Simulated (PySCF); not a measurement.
Intended: IPb, doublet, geometry from GFN2-xTB (such geometries of metal compounds can be far from the true shape) (the spin is typed, not shown lowest) (core potentials on I, Pb), TPSS/def2-SV(P) in PySCF.

Input for PySCF:
```python
from pyscf import gto, scf, dft

mol = gto.M(
    atom='''
Pb   -0.000000   -0.000000   -1.094024
I     0.000000    0.000000    1.692641
''',
    basis='def2-sv(p)',
    charge=0,
    spin=1,
    verbose=5,
)

mf = dft.UKS(mol)
mf.xc = 'tpss'
mf.kernel()
```

Output, abridged:

```
number electrons alpha = 68  beta = 67
XC library pyscf.dft.libxc version 7.1.2
    S. Lehtola, C. Steigemann, M. J. T. Oliveira, and M. A. L. Marques,  SoftwareX 7, 1–5 (2018)
XC functionals = tpss
    J. Tao, J. P. Perdew, V. N. Staroverov, and G. E. Scuseria,  Phys. Rev. Lett. 91, 146401 (2003)
    J. P. Perdew, J. Tao, V. N. Staroverov, and G. E. Scuseria,  J. Chem. Phys. 120, 6898 (2004)
    J. Tao, J. P. Perdew, V. N. Staroverov, and G. E. Scuseria,  Phys. Rev. Lett. 91, 146401 (2003)
    J. P. Perdew, J. Tao, V. N. Staroverov, and G. E. Scuseria,  J. Chem. Phys. 120, 6898 (2004)
radial grids:
    Treutler-Ahlrichs [JCP 102, 346 (1995); DOI:10.1063/1.469408] (M4) radial grids

becke partition: Becke, JCP 88, 2547 (1988); DOI:10.1063/1.454033
pruning grids: <function nwchem_prune>
grids dens level: 3
symmetrized grids: False
atomic radii adjust function: <function treutler_atomic_radii_adjust>
small_rho_cutoff = 0
Set gradient conv threshold to 3.16228e-05
atom Pb rad-grids = 100, ang-grids = [ 50  50  50  50  50  50  50  50  50  50  50  50  50  50  50  50  50  50
  50  50  50  50  50  50  50  50  50  50  50  50  50  86  86  86  86  86
  86  86  86  86  86  86  86  86  86  86  86  86 350 350 350 350 350 350
 350 350 350 350 350 350 434 434 434 434 434 434 434 434 434 434 434 434
 434 434 434 434 434 434 434 434 434 434 434 434 350 350 350 350 350 350
 350 350 350 350 350 350 350 350 350 350]
atom I rad-grids = 95, ang-grids = [ 50  50  50  50  50  50  50  50  50  50  50  50  50  50  50  50  50  50
  50  50  50  50  50  50  50  50  50  50  50  50  86  86  86  86  86  86
  86  86  86  86  86  86  86  86  86  86 350 350 350 350 350 350 350 350
 350 350 350 434 434 434 434 434 434 434 434 434 434 434 434 434 434 434
 434 434 434 434 434 434 434 434 350 350 350 350 350 350 350 350 350 350
 350 350 350 350 350]
tot_boxes 1053, boxes in each direction [ 7  7 11]
Padding 6 grids
tot grids = 45192
nelec by numeric integration = [29.63509449 29.63509449]
E1 = -5553.349123404103  E2 = 836.3665126501915  Ecoul = 893.2948349409726  Exc = -56.92832229078118
init E= -3891.69354347876
cond(S) = 149.6315340346886
Traceback (most recent call last):
  File "input.py", line 16, in <module>
  File "<string>", line 2, in kernel
  File "site-packages/pyscf/scf/hf.py", line 2099, in scf
  File "site-packages/pyscf/scf/hf.py", line 176, in kernel
  File "site-packages/pyscf/scf/uhf.py", line 381, in get_occ
RuntimeError: Failed to assign mo_occ. nelec (68, 67) > Nmo (52)
```

**Question.** Find the mistake and give the fix.

**Answer.** The core potential that belongs to the basis was left out. The run stops with an error: `RuntimeError: Failed to assign mo_occ. nelec (68, 67) > Nmo (52)`. Mend: add ecp for I, Pb.
```diff
     basis='def2-sv(p)',
+    ecp={'I': 'def2-sv(p)', 'Pb': 'def2-sv(p)'},
     charge=0,
```
The mended run converges to -490.44375 Eh.
